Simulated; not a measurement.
Coherent X-ray form factor from a spherical all-electron density. All-electron calculation, Dirac Kohn-Sham, BLYP, spin-unpolarised, spherical densities, point nucleus. Program: a radial shooting solver on a logarithmic mesh with Libxc functionals.

| sin(theta)/lambda (1/angstrom) | f0 (electrons) |
|---|---|
| 0.05 | 81.251 |
| 0.1 | 79.141 |
| 0.15 | 76.027 |
| 0.2 | 72.341 |
| 0.25 | 68.461 |
| 0.3 | 64.643 |
| 0.4 | 57.652 |
| 0.5 | 51.668 |
| 0.6 | 46.587 |
| 0.8 | 38.538 |
| 1 | 32.390 |
| 1.25 | 26.325 |
| 1.5 | 21.701 |
| 2 | 16.167 |

The species is in the configuration that NIST lists as its ground one. Which atom or ion scatters so?

Answer. The radon ion Rn4+, [Hg] 6p2. Extrapolating in s^2 from the first two rows gives f0(0) = 82.0, near the electron count 82; among species with that count, the fall with angle is slower the higher Z, and the table is that of Z = 86; from so few rows the species is fixed only to a neighbour or two.

Timing: the calculation behind this took 0.19 s of wall time on one thread (processor not recorded).
